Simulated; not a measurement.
The numbers below are computed, except where a source is named.
Q: Valence configurations of Bk3+ (all share [Rn]). Level of theory: scalar-relativistic Kohn-Sham, r2SCAN, spin-unpolarised, spherical densities, finite nucleus; meta-GGA in the generalised Kohn-Sham scheme; Fermi nuclear charge, rms radius 5.82 fm (estimated from 0.836 A^(1/3) + 0.57 fm) (a radial shooting solver on a logarithmic mesh with Libxc functionals). Order these by energy: 5f6.5 7p1.5; 5f5 6d1 7s2; 5f7 7p1; 5f7 6d1; 5f4 6d2 7s1 7p1; 5f6 6d2; 5f5.5 7p2.5; 5f7.5 7p0.5; 5f5 6d2 7p1; 5f8.

A: From the lowest, in eV above it: 5f8 0.000; 5f7.5 7p0.5 8.423; 5f7 6d1 10.327; 5f7 7p1 18.129; 5f6 6d2 23.451; 5f6.5 7p1.5 29.278; 5f5 6d1 7s2 44.064; 5f5 6d2 7p1 49.628; 5f5.5 7p2.5 56.205; 5f4 6d2 7s1 7p1 73.621. NIST lists [Rn] 5f8 as the ground configuration; this level of theory agrees among the configurations tried. The energies are those of spherical spin-averaged densities, not of single terms.

Timing: 10 timed runs behind this needed 0.15 to 0.18 s of wall time each (median 0.16 s), on one thread (processor not recorded).
